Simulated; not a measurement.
The numbers below are computed, except where a source is named.
Polarisability of the seaborgium ion Sg+, [Rn] 5f14 6d3 7s2, at imaginary frequency. Code: a radial shooting solver on a logarithmic mesh with Libxc functionals. Model: non-relativistic Kohn-Sham, LB94 model potential, spin-unpolarised, spherical densities, point nucleus; relativity is left out, which matters for an element this heavy. Response by self-consistent Sternheimer equations with the Hartree and adiabatic LDA kernel.

w (hartree)  alpha1(iw) (bohr^3)
0.00266                    57.32
0.0143                     57.07
0.0360                     55.71
0.0697                     51.80
0.118                      44.25
0.186                      34.08
0.280                      24.13
0.413                      16.36
0.605                      10.92
0.892                      7.169
1.35                       4.511
2.12                       2.611
3.59                       1.324
6.94                      0.5286
17.5                      0.1235

Static values: alpha1 = 57.33 bohr^3 (8.495 angstrom^3; uncoupled 117.2). C6 = 621.5, triple-dipole C9 = 24410 atomic units. One-pole (London) frequency 4 C6 / (3 alpha1^2) = 0.252 hartree, against 0.552 for minus the highest occupied eigenvalue.

The run behind this took 1 s (wall time) on one thread (processor not recorded).
